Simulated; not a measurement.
# Molecular dynamics of K

The input (input.yaml):

```yaml
accuracy: low
crystal:
  lattice:
    - [10.46, 0.0, 0.0]
    - [0.0, 10.46, 0.0]
    - [0.0, 0.0, 23.46]
  atoms:
    - { symbol: K, position: [0.0, 0.0, 0.04262573] }
    - { symbol: K, position: [0.5, 0.0, 0.04262573] }
    - { symbol: K, position: [0.0, 0.5, 0.04262573] }
    - { symbol: K, position: [0.5, 0.5, 0.04262573] }
    - { symbol: K, position: [0.25, 0.25, 0.15409208] }
    - { symbol: K, position: [0.75, 0.25, 0.15409208] }
    - { symbol: K, position: [0.25, 0.75, 0.15409208] }
    - { symbol: K, position: [0.75, 0.75, 0.15409208] }
    - { symbol: K, position: [0.0, 0.0, 0.26555838] }
    - { symbol: K, position: [0.5, 0.0, 0.26555838] }
    - { symbol: K, position: [0.0, 0.5, 0.26555838] }
    - { symbol: K, position: [0.5, 0.5, 0.26555838] }
    - { symbol: K, position: [0.25, 0.25, 0.37702468] }
    - { symbol: K, position: [0.75, 0.25, 0.37702468] }
    - { symbol: K, position: [0.25, 0.75, 0.37702468] }
    - { symbol: K, position: [0.75, 0.75, 0.37702468] }
    - { symbol: K, position: [0.0, 0.0, 0.48849103] }
    - { symbol: K, position: [0.5, 0.0, 0.48849103] }
    - { symbol: K, position: [0.0, 0.5, 0.48849103] }
    - { symbol: K, position: [0.5, 0.5, 0.48849103] }
basis:
  ecutwfc: 420.0
kpoints:
  mp_grid: { grid: [1, 1, 1] }
hamiltonian:
  xc: pbe
scf:
  occupations: { method: fermi_dirac, width: 0.15 }
  lower_state_search: "off"
md:
  timestep: 2
  n_steps: 300
  ensemble: nvt_langevin
  temperature: 900.0
  initial_velocities: maxwell_boltzmann
  seed: 778855
  friction: 0.02
  constraints: [{ sites: [0, 1, 2, 3] }]
```

Command:

```bash
$ dft run input.yaml --threads 4 --pin off --max-ram 10240MiB --backend cpu --events-out ev --progress --plain --runs-dir out
```

It starts from a relaxed structure.

Output, in part (step lines):

```
md step     0: t =     0.00 fs  T =   900.0 K  F+E_penalty+E_count = -30753.61798997 eV  E_kin = 1.861344 eV  (9 SCF iters)
md step     1: t =     2.00 fs  T =   948.8 K  F+E_penalty+E_count = -30753.61707318 eV  E_kin = 1.962242 eV  (6 SCF iters)
md step     2: t =     4.00 fs  T =  1030.7 K  F+E_penalty+E_count = -30753.61476778 eV  E_kin = 2.131565 eV  (6 SCF iters)
md step     3: t =     6.00 fs  T =  1045.4 K  F+E_penalty+E_count = -30753.61100647 eV  E_kin = 2.162136 eV  (6 SCF iters)
md step     4: t =     8.00 fs  T =  1004.1 K  F+E_penalty+E_count = -30753.60577628 eV  E_kin = 2.076560 eV  (6 SCF iters)
md step     5: t =    10.00 fs  T =  1047.0 K  F+E_penalty+E_count = -30753.59907211 eV  E_kin = 2.165391 eV  (4 SCF iters)
md step     6: t =    12.00 fs  T =   995.4 K  F+E_penalty+E_count = -30753.59067578 eV  E_kin = 2.058631 eV  (4 SCF iters)
md step     7: t =    14.00 fs  T =   933.8 K  F+E_penalty+E_count = -30753.58125788 eV  E_kin = 1.931304 eV  (4 SCF iters)
[... lines left out ...]
md step   299: t =   598.00 fs  T =   697.3 K  F+E_penalty+E_count = -30751.26106599 eV  E_kin = 1.442062 eV  (5 SCF iters)
md step   300: t =   600.00 fs  T =   761.4 K  F+E_penalty+E_count = -30751.26377905 eV  E_kin = 1.574705 eV  (6 SCF iters)
```

The steps, from the saved trajectory:

| time (fs) | T (K) | potential energy less start (eV) |
| --- | --- | --- |
| 0 | 900 | 0.000 |
| 20 | 862 | 0.070 |
| 40 | 786 | 0.239 |
| 60 | 922 | 0.433 |
| 80 | 873 | 0.697 |
| 100 | 685 | 0.905 |
| 120 | 675 | 0.997 |
| 140 | 790 | 1.047 |
| 160 | 566 | 1.104 |
| 180 | 923 | 1.133 |
| 200 | 994 | 1.198 |
| 220 | 927 | 1.297 |
| 240 | 828 | 1.362 |
| 260 | 939 | 1.469 |
| 280 | 765 | 1.547 |
| 300 | 975 | 1.583 |
| 320 | 918 | 1.625 |
| 340 | 910 | 1.606 |
| 360 | 804 | 1.585 |
| 380 | 698 | 1.565 |
| 400 | 993 | 1.613 |
| 420 | 963 | 1.646 |
| 440 | 1035 | 1.752 |
| 460 | 856 | 1.792 |
| 480 | 811 | 1.760 |
| 500 | 958 | 1.765 |
| 520 | 824 | 1.827 |
| 540 | 925 | 1.900 |
| 560 | 803 | 2.106 |
| 580 | 886 | 2.327 |
| 600 | 761 | 2.354 |

All steps were run. A run of 0.6 ps of so small a system gives no equilibrium averages. Limits of this set-up: coarse k mesh, slab without dipole correction, a typed lattice constant that wasn't relaxed here, low accuracy level.

Mean squared displacements from the first frame to the last: K 1.08 Å².

Last frame:

```xyz
20
Lattice="10.4600 0.0000 0.0000 0.0000 10.4600 0.0000 0.0000 0.0000 23.4600" Properties=species:S:1:pos:R:3
K 0.000 0.000 1.000
K 5.230 0.000 1.000
K 0.000 5.230 1.000
K 5.230 5.230 1.000
K 2.616 2.930 3.865
K 7.736 3.435 3.960
K 1.940 7.611 3.986
K 8.666 8.088 3.759
K 0.137 1.464 5.858
K 5.291 -0.019 6.284
K 1.053 5.255 6.910
K 4.694 5.912 6.216
K 3.024 1.999 8.424
K 8.879 4.023 8.592
K 2.977 9.134 9.946
K 8.245 8.770 8.509
K -0.732 0.841 11.935
K 5.906 -0.766 12.747
K 0.679 4.224 11.211
K 5.808 4.502 11.151
```

Run time: 19 min on 4 threads of Intel(R) Xeon(R) Platinum 8259CL CPU @ 2.50GHz (Skylake/Cascade Lake), with other jobs on the host, peak memory 1.8 GiB.
